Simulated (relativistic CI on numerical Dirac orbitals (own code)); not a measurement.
**Electric-dipole lines of Rf XLVIII**

These numbers are calculated, not measured: Dirac-Coulomb-Breit CI, KLI orbitals optimised for each configuration, model QED, unscaled Slater integrals (own radial code, finite nucleus).

Configuration list (outside the closed core [Ar] 3d10): 4s²4p⁶4d¹⁰4f¹¹, 4s²4p⁶4d⁹4f¹², 4s²4p⁶4d¹⁰4f¹⁰5s, 4s²4p⁶4d⁸4f¹³, 4s²4p⁶4d¹⁰4f⁹5s², 4s²4p⁵4d¹⁰4f¹², 4s²4p⁶4d¹⁰4f¹⁰5p, 4s²4p⁶4d¹⁰4f⁹5s5p, 4s²4p⁶4d¹⁰4f¹⁰5d, 4s²4p⁶4d⁹4f¹¹5s, 4s²4p⁴4d¹⁰4f¹³, 4s²4p⁶4d¹⁰4f⁹5p², 4s²4p⁶4d⁹4f¹⁰5s², 4s4p⁶4d¹⁰4f¹², 4s²4p⁵4d⁹4f¹³, 4s²4p⁶4d¹⁰4f¹⁰6s, 4p⁶4d¹⁰4f¹³, 4s4p⁶4d⁹4f¹³, 4s4p⁵4d¹⁰4f¹³, 4s4p⁶4d¹⁰4f¹¹5s, 4p⁶4d¹⁰4f¹²5s, 4p⁶4d¹⁰4f¹²5p. Levels of other configurations are missing.

| λ vac (Å) | Lower | Upper | A (s⁻¹) | gf | Branching (%) |
| --- | --- | --- | --- | --- | --- |
| 26.544 | 4s²4p⁶4d¹⁰4f¹¹ ⁴I°15/2 [1] | 4s²4p⁶4d⁹4f¹² ⁴H13/2 [235] | 6.34e+12 | 9.37e+00 | 95.2 |
| 26.618 | 4s²4p⁶4d¹⁰4f¹¹ ²H°11/2 [3] | 4s²4p⁶4d⁹4f¹² ²G9/2 [251] | 4.70e+12 | 4.99e+00 | 86.5 |
| 26.810 | 4s²4p⁶4d¹⁰4f¹¹ ²H°9/2 [8] | 4s²4p⁶4d⁹4f¹² ²G7/2 [299] | 2.41e+12 | 2.08e+00 | 50.8 |
| 26.915 | 4s²4p⁶4d¹⁰4f¹¹ ⁴G°11/2 [9] | 4s²4p⁶4d⁹4f¹² ⁴F9/2 [297] | 3.62e+12 | 3.93e+00 | 68.8 |
| 26.925 | 4s²4p⁶4d¹⁰4f¹¹ ⁴I°13/2 [7] | 4s²4p⁶4d⁹4f¹² ⁴H11/2 [274] | 3.36e+12 | 4.39e+00 | 71.2 |
| 26.927 | 4s²4p⁶4d¹⁰4f¹¹ ⁴G°9/2 [13] | 4s²4p⁶4d⁹4f¹² ⁴F7/2 [302] | 3.50e+12 | 3.04e+00 | 73.3 |
| 26.945 | 4s²4p⁶4d¹⁰4f¹¹ ²G°9/2 [2] | 4s²4p⁶4d⁹4f¹² ²F7/2 [228] | 4.52e+12 | 3.94e+00 | 92.6 |
| 26.948 | 4s²4p⁶4d¹⁰4f¹¹ ²F°7/2 [6] | 4s²4p⁶4d⁹4f¹² ²D5/2 [260] | 4.24e+12 | 2.77e+00 | 79.7 |
| 27.013 | 4s²4p⁶4d¹⁰4f¹¹ ⁴F°7/2 [10] | 4s²4p⁶4d⁹4f¹² ⁴F5/2 [295] | 2.52e+12 | 1.65e+00 | 59.3 |
| 27.052 | 4s²4p⁶4d¹⁰4f¹¹ ⁴D°7/2 [20] | 4s²4p⁶4d⁹4f¹² ⁴P5/2 [311] | 4.70e+12 | 3.10e+00 | 88.3 |
| 27.110 | 4s²4p⁶4d¹⁰4f¹¹ ²K°15/2 [12] | 4s²4p⁶4d⁹4f¹² ²I13/2 [291] | 3.10e+12 | 4.78e+00 | 64.2 |
| 27.117 | 4s²4p⁶4d¹⁰4f¹¹ ²D°5/2 [5] | 4s²4p⁶4d⁹4f¹² ²P3/2 [246] | 3.09e+12 | 1.36e+00 | 71.8 |
| 27.215 | 4s²4p⁶4d¹⁰4f¹¹ ²I°13/2 [16] | 4s²4p⁶4d⁹4f¹² ²I11/2 [301] | 1.87e+12 | 2.49e+00 | 49.1 |
| 27.337 | 4s²4p⁶4d¹⁰4f¹¹ ²G°9/2 [2] | 4s²4p⁶4d⁹4f¹² ²G9/2 [210] | 3.43e+12 | 3.84e+00 | 90.4 |
| 27.423 | 4s²4p⁶4d¹⁰4f¹¹ ²F°7/2 [6] | 4s²4p⁶4d⁹4f¹² ²F7/2 [244] | 2.35e+12 | 2.12e+00 | 75.7 |
| 27.451 | 4s²4p⁶4d¹⁰4f¹¹ ²L°17/2 [19] | 4s²4p⁶4d⁹4f¹² ²K15/2 [298] | 2.40e+12 | 4.34e+00 | 68.1 |
| 27.590 | 4s²4p⁶4d¹⁰4f¹¹ ²P°3/2 [4] | 4s²4p⁶4d⁹4f¹² ²P3/2 [207] | 2.34e+12 | 1.07e+00 | 69.6 |
| 27.749 | 4s²4p⁶4d¹⁰4f¹¹ ²H°11/2 [3] | 4s²4p⁶4d⁹4f¹² ²H11/2 [195] | 2.66e+12 | 3.68e+00 | 94.9 |
| 27.832 | 4s²4p⁶4d¹⁰4f¹¹ ⁴I°15/2 [1] | 4s²4p⁶4d⁹4f¹² ⁴I15/2 [172] | 2.34e+12 | 4.36e+00 | 97.6 |
| 28.053 | 4s²4p⁶4d¹⁰4f¹¹ ²I°13/2 [16] | 4s²4p⁶4d⁹4f¹² ²I13/2 [261] | 1.79e+12 | 2.95e+00 | 71.9 |

Terms are leading LS components. Brackets give the number of a level in order of energy, since labels repeat. The list gives strong lines, with weight on those to low levels, without lines whose two gauges differ by over a factor of 2.5, among the lowest 400 of 9886 levels, so that lines to higher ones, which can be the strongest, are missing. Levels whose partners in the same complex of configurations lie outside the list can be far off, and so can their lines. Rates are taken at the computed energies, electric ones in the length gauge.

At this charge energies of transitions that change n are usually good to better than 1 %, and those within a shell (Δn = 0) to a few per cent.

LS names give the leading component of a level, which can be under half, so a name can repeat, a term be missing and a line seem to break the LS rules.

Run time: the calculation behind this took 16 s of wall time on one thread (processor not recorded).
